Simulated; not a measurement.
Program: an electronic-structure code.

Input:

```yaml
crystal:
  periodic: [false, false, false]
  atoms:
    - { symbol: B, position_ang: [-0.031608, 0.040723, -1.2307] }
    - { symbol: H, position_ang: [-0.044112, 0.111915, -0.043724] }
    - { symbol: F, position_ang: [1.092001, 0.004656, -1.890088] }
    - { symbol: F, position_ang: [-1.141111, -0.00404, -1.913082] }
    - { symbol: Si, position_ang: [0.068532, -0.074313, 4.529728] }
    - { symbol: H, position_ang: [-0.747675, -1.209574, 5.018328] }
    - { symbol: H, position_ang: [1.418637, -0.086577, 5.138401] }
    - { symbol: H, position_ang: [-0.614665, 1.217211, 4.773337] }
magnetization:
  spin_polarized: true
  initial_magnetization: 1
basis:
  gaussian: { orbitals: def2-SVP }
hamiltonian:
  xc: hf
neb:
  order_check: false
  images: 0
  f_tol: 0.05
  max_iterations: 8
  initial_path: linear
  final_atoms:
    - { symbol: B, position_ang: [-0.01473347, -0.40383038, -1.21028003] }
    - { symbol: H, position_ang: [0.04535142, -0.10609341, 2.1055262] }
    - { symbol: F, position_ang: [1.10325025, 0.25480405, -1.17387843] }
    - { symbol: F, position_ang: [-1.14747477, 0.22686292, -1.14494286] }
    - { symbol: Si, position_ang: [0.01170158, -0.0146452, 3.58538092] }
    - { symbol: H, position_ang: [-0.76138482, -1.1556926, 4.12728279] }
    - { symbol: H, position_ang: [1.39589094, -0.05886551, 4.10955794] }
    - { symbol: H, position_ang: [-0.63260213, 1.25746113, 3.98355348] }
```

Command:

```bash
$ dft run input.yaml --threads 2 --pin off --max-ram 3072MiB --backend cpu --events-out ev --progress --plain --runs-dir out
```

Problem. Does this input run?

Solution. The input was rejected before any iteration.

```
Error: invalid value for `neb.images`: must be ≥ 1; got 0
```

Cost: the run behind this (8 atoms in its input) lasted 0.03 s of wall time on 2 threads of Arm Neoverse V1. The host was shared with other jobs. The program was a development build.
